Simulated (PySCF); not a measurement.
Isomers of C4H11NOSi3, mass 173.015 u with the commonest isotopes. Method: PBE0/pcSseg-1 in PySCF (dipole) on a GFN2-xTB geometry, gas phase. One conformer each, none proved a minimum here; rigid rotors.

Task: Order these by rotational constant A, largest first.
A. `[CH3:1][O:2][CH2:3][Si:4]1([C:5]#[N:6])[SiH2:7][CH2:8][SiH2:9]1` with C1–O2–C3–Si4 179°, O2–C3–Si4–C5 180°
B. `[CH2:1]=[CH:2][SiH2:3][O:4][Si@@H:5]1[CH:6]=[CH:7][SiH2:8][NH:9]1` with C1–C2–Si3–O4 11°, C2–Si3–O4–Si5 -17°, Si3–O4–Si5–C6 60°
C. `[CH2:1]=[C:2]1[CH:3]=[CH:4][O:5][Si@@H:6]1[N:7]([SiH3:8])[SiH3:9]` with O5–Si6–N7–Si8 -16°
D. `[SiH3:1][NH:2][Si@@H:3]1[CH:4]=[CH:5][C:6]([O:7][SiH3:8])=[CH:9]1` with Si1–N2–Si3–C4 -87°, C5–C6–O7–Si8 180°
E. `[SiH3]C1=C(N([SiH3])[SiH3])OC=C1`

Result: D (2835 MHz), B (1657 MHz), C (1468 MHz), E (1270 MHz), A (934.5 MHz).

Task: Order these by radius of gyration √(Σ m r²/M), largest first.
A. `[CH2:1]=[C:2]1[CH:3]=[CH:4][O:5][Si@@H:6]1[N:7]([SiH3:8])[SiH3:9]` with O5–Si6–N7–Si8 -16°
B. `[SiH3:1][NH:2][Si@@H:3]1[CH:4]=[CH:5][C:6]([O:7][SiH3:8])=[CH:9]1` with Si1–N2–Si3–C4 -87°, C5–C6–O7–Si8 180°
C. `[CH2:1]=[CH:2][SiH2:3][O:4][Si@@H:5]1[CH:6]=[CH:7][SiH2:8][NH:9]1` with C1–C2–Si3–O4 11°, C2–Si3–O4–Si5 -17°, Si3–O4–Si5–C6 60°
D. `[CH3:1][O:2][CH2:3][Si:4]1([C:5]#[N:6])[SiH2:7][CH2:8][SiH2:9]1` with C1–O2–C3–Si4 179°, O2–C3–Si4–C5 180°
E. `[SiH3]N(c1c([SiH3])cco1)[SiH3]`

Result: B (2.873 Å), D (2.411 Å), C (2.347 Å), E (2.323 Å), A (2.263 Å).

Task: Order these by rotational constant C, largest first.
A. `[SiH3:1][NH:2][Si@@H:3]1[CH:4]=[CH:5][C:6]([O:7][SiH3:8])=[CH:9]1` with Si1–N2–Si3–C4 -87°, C5–C6–O7–Si8 180°
B. `[CH2:1]=[C:2]1[CH:3]=[CH:4][O:5][Si@@H:6]1[N:7]([SiH3:8])[SiH3:9]` with O5–Si6–N7–Si8 -16°
C. `c1(N([SiH3])[SiH3])c(cco1)[SiH3]`
D. `[CH3:1][O:2][CH2:3][Si:4]1([C:5]#[N:6])[SiH2:7][CH2:8][SiH2:9]1` with C1–O2–C3–Si4 179°, O2–C3–Si4–C5 180°

Result: B (623.0 MHz), D (596.5 MHz), C (556.1 MHz), A (361.6 MHz).

| SMILES | point group | Ia (u·Å²) | Ib (u·Å²) | Ic (u·Å²) | κ | μa (D) | μb (D) | μc (D) |
| --- | --- | --- | --- | --- | --- | --- | --- | --- |
| COC[Si]1(C#N)[SiH2]C[SiH2]1 | – | 540.78 | 623.28 | 847.28 | 0.27 | 3.00 | 3.03 | 0.01 |
| [SiH3]c1ccoc1N([SiH3])[SiH3] | C1 | 397.92 | 560.12 | 908.73 | -0.03 | 0.56 | 0.15 | 0.14 |
| C=C1C=CO[Si@@H]1N([SiH3])[SiH3] | C1 | 344.37 | 616.02 | 811.16 | -0.53 | 0.04 | 0.47 | 0.60 |
| C=C[SiH2]O[Si@@H]1C=C[SiH2]N1 | C1 | 305.07 | 746.08 | 855.11 | -0.84 | 0.36 | 0.99 | 0.18 |
| [SiH3]N[Si@@H]1C=CC(O[SiH3])=C1 | C1 | 178.29 | 1280.37 | 1397.70 | -0.97 | 0.35 | 0.63 | 0.67 |

Timing: 5 timed runs behind this (PBE0/pcSseg-1 NMR shielding; inputs of 20 atoms) took 67 s to 2 min of wall time each (median 99 s), on one thread of Arm Neoverse N1 or Arm Neoverse V2. The hosts were shared with other jobs.
